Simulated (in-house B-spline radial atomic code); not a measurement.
RPA and G0W0 on HSE06: Fr VIII (Fr7+)

Configuration [Xe] 4f14 5d10 6s2, mean-field start HSE06. Computed with a B-spline radial code for spherical atoms: all electrons, scalar-relativistic (spin-free one-electron X2C), finite nucleus, each spin shell either full or empty, empty states to l = 9 with an (l + 1/2)⁻⁴ tail; G0W0 by contour deformation at full frequency.

Without the two-electron picture change, the correlation of inner shells comes somewhat too large for so heavy an element.

Command:
```bash
python run_gw.py task.json out
```
Settings (radii: box in bohr, nucleus in fm):
```
Z                        87
electrons                80
configuration            [Xe] 4f14 5d10 6s2
hamiltonian              x2c
method                   hse06
lmax                     9
rms_radius               5.6951
spin_polarised           False
box_radius               8.41
intervals                65
ion_configuration        [Xe] 4f14 5d10 6s1
```

Time taken, with all properties: 16 s on 1 thread of Arm Neoverse V1, on a shared host.

Energies (hartree):

```json
{"term": "mean-field total", "value": "-24254.01930"}
{"term": "Hartree-Fock functional on these orbitals", "value": "-24248.01503"}
{"term": "direct second order", "value": "-8.1875"}
{"term": "second-order exchange", "value": "2.0225"}
{"term": "SOSEX correction", "value": "1.9184"}
```

Problem. What is the RPA correlation energy, and what remains with SOSEX?

Solution. RPA gives -7.2971 hartree (-2.48 eV per electron); RPA + SOSEX gives -5.3787, and the second-order doubles -6.165 hartree (no singles). RPA lacks exchange-type terms and so overcorrelates at short range.

Quasi-particle levels (eV):

```tsv
level	occupied	mean field	Σx - vxc	Σc	QP weight	G0W0
6s	yes	-103.16	-2.97	?	?	?
5d	yes	-141.14	-8.37	0.06	0.891	-149.45
6p	no	-80.43	5.89	-1.77	0.974	-76.31
```

G0W0 = mean field + (Σx - vxc) + Σc, with Σc (partial-wave tail included) taken at the quasi-particle energy. Only the outer levels were computed. Levels of low weight are left out.

Problem. Where does G0W0 put 6s?

Solution. At -108.92 eV, with Σc = -2.79 eV and a quasi-particle weight of 0.973. The tabulated removal energy is 106 ± 2.1 eV (NIST, tabulated theory); the calculation leaves out spin-orbit coupling, Breit and QED terms, and what these don't explain is the method's own error.

Problem. What does it cost to remove one electron (to [Xe] 4f14 5d10 6s1) by differences of total energies, each species on its own start (correlation terms add to the Hartree-Fock functional)?

Solution. HSE06 108.43 eV, Hartree-Fock functional 105.79 eV, + RPA 108.76 eV, + RPA + SOSEX 108.15 eV, + second order 109.67 eV. Tabulated: 106 ± 2.1 eV (NIST, tabulated theory); the calculation leaves out spin-orbit coupling, Breit and QED terms, and what these don't explain is the method's own error.
